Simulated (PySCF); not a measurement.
An unknown gives this computed stick spectrum. Level of theory: TDDFT CAM-B3LYP/def2-SVPD, vertical, gas phase, core orbitals frozen in the response in PySCF. Geometries: GFN2-xTB, one conformer each.

```csv
state,λ (nm),f
S1,279.4,0.0054
S2,249.8,0.320
S3,211.6,0.0025
S4,204.9,0.015
S5,198.4,0.045
S6,185.7,0.116
S7,175.5,0.0077
S8,173.6,0.0021
```

Question: Which structure fits? All have the formula C4H9O2P.
A. `O=[PH]1CCOCC1`
B. `CO/C=P\COC`
C. `C=C(C)[P@@](C)(=O)O`
D. `C=CC[P@@](C)(=O)O`

Answer: B. Its S1, at 4.44 eV, is the lowest among the candidates; the nearest of the others has S1 at 6.48 eV. S1 is HOMO-1→LUMO (93%). Löwdin shares by element: HOMO phosphorus 38%, carbon 26% or more, oxygen 20% or more (atoms not listed hold the other 16%); LUMO carbon 38% or more, phosphorus 34%, oxygen 10% or more (atoms not listed hold the other 17%). At the same level the other candidates give, for their lowest levels:
- `O=[PH]1CCOCC1`: 171 nm (f 0.002); 169 nm (f 0.017); 162 nm (f 0.006); 161 nm (f 0.000); 158 nm (f 0.016); T1 7.03 eV; HOMO -9.12, LUMO 1.12 eV
- `C=CC[P@@](C)(=O)O`: 180 nm (f 0.229); 171 nm (f 0.004); 162 nm (f 0.058); 159 nm (f 0.138); 156 nm (f 0.060); T1 4.38 eV; HOMO -8.88, LUMO 0.86 eV
- `C=C(C)[P@@](C)(=O)O`: 191 nm (f 0.002); 174 nm (f 0.217); 166 nm (f 0.170); 163 nm (f 0.004); 162 nm (f 0.054); T1 4.33 eV; HOMO -9.34, LUMO 0.61 eV

The values belong to the conformer `[CH3:1][O:2]/[CH:3]=[P:4]\[CH2:5][O:6][CH3:7]`: C1–O2–C3–P4 180°, C3–P4–C5–O6 92°, P4–C5–O6–C7 69°.
Triplets come from the Tamm–Dancoff approximation.

Time and hardware: 4 timed runs behind this (TDDFT CAM-B3LYP/def2-SVPD; inputs of 16 atoms) needed 2.1 to 2.8 min of wall time each, on one thread (processor not recorded).
